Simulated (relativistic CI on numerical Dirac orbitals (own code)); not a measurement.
## Sg XCI: q coefficients and field-shift factors

These numbers are calculated, not measured: Dirac-Coulomb-Breit CI, KLI orbitals optimised for each configuration, derivatives by finite differences, unscaled Slater integrals, QED left out (own radial code, finite nucleus).

Configuration list (outside the closed core [Ne]): 3s²3p⁴, 3s²3p³3d, 3s3p⁵, 3s²3p²3d², 3p⁶, 3s3p⁴3d, 3p⁴3d², 3s3p³3d². Levels of other configurations are missing.

With x = (α/α₀)² − 1 an excitation energy changes as ω = ω₀ + qx; K = 2q/ω₀ is the relative enhancement. Terms are leading LS components, so labels can repeat. The field-shift factor is F = δν/δ⟨r²⟩ for the transition from the lowest level.

Lowest level 3s²3p⁴ ³P2.

```
        Level  ω₀ (cm⁻¹)   q (cm⁻¹)      K  F (GHz/fm²)
   3s²3p⁴ ¹S0     259620      29710  0.229         36.9
3s²3p³3d ³D°2    3077404     356100  0.231          468
3s²3p³3d ³F°3    3191124     347300  0.218          485
3s²3p³3d ³D°1    3199131     371400  0.232          433
3s²3p³3d ³P°0    3201946     388900  0.243          461
3s²3p²3d² ³F2    6273563     740900  0.236          893
3s²3p³3d ³F°4    6489291  3.885e+06    1.2         1100
3s²3p³3d ³D°2    6615979  3.927e+06   1.19          991
3s²3p²3d² ³P0    6621235     793600   0.24          907
3s²3p³3d ³D°3    6835815  3.929e+06   1.15         1060
3s²3p³3d ³D°1    6993146  3.955e+06   1.13         1070
3s²3p²3d² ³F3    9768024  4.297e+06   0.88         1470
3s²3p²3d² ³P2    9909423  4.301e+06  0.868         1480
```

At this charge energies of transitions that change n are usually good to better than 1 %, and those within a shell (Δn = 0) to a few per cent.
